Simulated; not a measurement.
C4H6BCl, SMILES `C=C1B(Cl)C1C` at its PBE0-D4/def2-TZVP geometry, where that method's forces vanish. Charge 0, multiplicity 1.

| atom | x (Å) | y (Å) | z (Å) |
| --- | --- | --- | --- |
| C1 | -1.200 | 1.592 | 0.486 |
| C2 | -0.708 | 0.648 | -0.302 |
| B3 | -0.733 | -0.492 | -1.254 |
| Cl4 | -1.577 | -1.528 | -2.334 |
| C5 | 0.568 | -0.153 | -0.507 |
| C6 | 1.177 | -0.952 | 0.626 |
| H7 | -0.595 | 2.090 | 1.240 |
| H8 | -2.237 | 1.904 | 0.406 |
| H9 | 1.309 | 0.374 | -1.118 |
| H10 | 1.735 | -0.309 | 1.312 |
| H11 | 1.860 | -1.714 | 0.243 |
| H12 | 0.400 | -1.459 | 1.204 |

For each bond, give half the difference of the two atoms' forces along it (eV/Å; positive pushes the atoms apart) under PBE-D4, r2SCAN-D4, B3LYP-D4, ωB97M-V in def2-TZVPP. (Estimate.)

Computed: 
| bond | length (Å) | PBE-D4 | r2SCAN-D4 | B3LYP-D4 | ωB97M-V |
| --- | --- | --- | --- | --- | --- |
| C1–C2 | 1.324 | 0.35 | 0.17 | 0.06 | -0.17 |
| C1–H7 | 1.088 | 0.02 | -0.07 | -0.06 | -0.05 |
| C1–H8 | 1.086 | 0.03 | -0.05 | -0.07 | -0.05 |
| C2–B3 | 1.485 | -0.15 | -0.15 | -0.12 | 0.16 |
| C2–C5 | 1.521 | -0.03 | 0.03 | 0.08 | 0.23 |
| B3–Cl4 | 1.719 | 0.09 | 0.12 | 0.19 | 0.05 |
| B3–C5 | 1.538 | 0.05 | -0.05 | -0.07 | 0.05 |
| C5–C6 | 1.514 | -0.02 | 0.11 | 0.17 | 0.14 |
| C5–H9 | 1.095 | 0.11 | -0.04 | -0.13 | -0.18 |
| C6–H10 | 1.093 | 0.10 | -0.04 | -0.06 | -0.08 |
| C6–H11 | 1.093 | 0.10 | -0.04 | -0.07 | -0.08 |
| C6–H12 | 1.093 | 0.12 | -0.03 | -0.06 | -0.07 |

B3LYP here is the variant with VWN-RPA as its local correlation; programs differ in this.

Wall-clock times of runs on this molecule (12 atoms): PBE-D4/def2-TZVPP single point, 3.4 s; PBE0-D4/def2-TZVPP single point, 4 s; B3LYP-D4/def2-TZVPP single point, 7 s; r2SCAN-D4/def2-TZVPP single point, 7 s; PBE0-D4/def2-TZVP relaxation, 67 s; PBE0-D4/def2-TZVP vibrational analysis, 2 min. They ran on 4 threads of Arm Neoverse V1 (where recorded). Some hosts were shared, so the times are rough. The program was a development build.
